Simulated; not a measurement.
Correlation energies from several functionals, in hartree. Species: Ge3+ [Ar] 3d10 4s1; Mo [Kr] 4d5 5s1; Rh12+ [Ar] 3d10 4s2 4p3. Method: non-relativistic Kohn-Sham, exchange-only PBE, spin-polarised, spherical densities, point nucleus; computed with a radial shooting solver on a logarithmic mesh with Libxc functionals. Every spin shell is full or empty, so the densities are truly spherical. Functionals are evaluated on that one density, not self-consistently.

functional     Ge3+       Mo    Rh12+
PW92        -2.7104  -3.8119  -3.4190
VWN5        -2.7235  -3.8295  -3.4343
PZ          -2.7060  -3.8047  -3.4150
Wigner      -1.5361  -2.0712  -1.7309
PBE         -1.4248  -2.0778  -1.7409
PBEsol      -1.6302  -2.3656  -1.9986
P86         -1.6155  -2.3595  -2.0181
PW91        -1.5509  -2.2518  -1.9191
AM05        -2.5021  -3.5394  -3.1716
OP (B88)    -1.3918  -1.9276  -1.6665
revTPSS     -1.4460  -2.1019  -1.7632
SCAN        -1.4303  -2.0842  -1.7493
r2SCAN      -1.4393  -2.1018  -1.7646
B95         -1.7243  -2.5012  -2.2288
Tao-Mo      -1.3612  -1.9947  -1.6729

Time and hardware: 3 timed runs behind this needed 0.24 to 0.29 s of wall time each, on one thread (processor not recorded).
